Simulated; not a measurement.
Values are calculated unless marked as measured or tabulated.
Species: Fr52+. Configuration: [Ar] 3d10 4s2 4p5.

Code: a radial shooting solver on a logarithmic mesh with Libxc functionals. Model: Dirac Kohn-Sham, relativistic LDA (MacDonald-Vosko exchange, VWN5 correlation), spin-unpolarised, spherical densities, finite nucleus; open shells fill j = l - 1/2 first; Fermi nuclear charge, rms radius 5.6951 fm.

Energy parts (hartree):
part                       energy
total                 -22225.2654
kinetic                26706.3002
electron-nucleus      -52844.7113
Hartree                 4165.9161
exchange-correlation    -252.7705

Orbitals (lengths in bohr, moments of r in powers of bohr; r(90%) holds 90 % of the orbital's charge):
| orbital | occ. | eigenvalue (hartree) | r(90%) | <r^2> | <1/r> |
|---|---|---|---|---|---|
| 1s1/2 | 2 | -3790.740 | 0.0274 | 0.0003088 | 110.7 |
| 2s1/2 | 2 | -777.6606 | 0.0972 | 0.004574 | 27.71 |
| 2p1/2 | 2 | -753.4026 | 0.0845 | 0.003184 | 27.65 |
| 2p3/2 | 4 | -647.8928 | 0.0970 | 0.004346 | 21.32 |
| 3s1/2 | 2 | -265.1013 | 0.233 | 0.02875 | 10.31 |
| 3p1/2 | 2 | -254.2932 | 0.224 | 0.02585 | 10.22 |
| 3p3/2 | 4 | -229.4525 | 0.246 | 0.03153 | 8.553 |
| 3d3/2 | 4 | -212.3101 | 0.220 | 0.02360 | 8.443 |
| 3d5/2 | 6 | -207.0313 | 0.226 | 0.02511 | 8.087 |
| 4s1/2 | 2 | -126.4626 | 0.448 | 0.1127 | 4.957 |
| 4p1/2 | 2 | -121.6921 | 0.446 | 0.1099 | 4.884 |
| 4p3/2 | 3 | -113.3450 | 0.477 | 0.1267 | 4.308 |
| 4d3/2 | 0 | -105.9801 | 0.466 | 0.1173 | 4.195 |
| 4d5/2 | 0 | -104.2030 | 0.474 | 0.1219 | 4.072 |
| 5s1/2 | 0 | -73.74320 | 0.741 | 0.3189 | 2.890 |

The highest occupied level is 4p3/2 at -3084.3 eV. The density falls to 0.001 e/bohr^3 at r = 0.85 bohr. The electron density at the nucleus is 4.025e+06 e/bohr^3. For comparison, the ionisation energy in NIST's Atomic Spectra Database is 3115 eV (theoretical). In exact Kohn-Sham theory the highest level is minus the ionisation energy, but local and semilocal functionals leave it too shallow, through self-interaction and a potential that decays too fast; potentials with the right tail come closer. Summed over all electrons, <r^2> = 1.339 bohr^2, which gives a Langevin (diamagnetic) susceptibility term of -1.06 x 10^-6 cm^3/mol.

Beside tabulated values, note that spin-unpolarised runs miss the spin-polarisation part of the exchange energy of open shells.

Time and hardware: the calculation behind this took 0.1 s of wall time on one thread (processor not recorded).
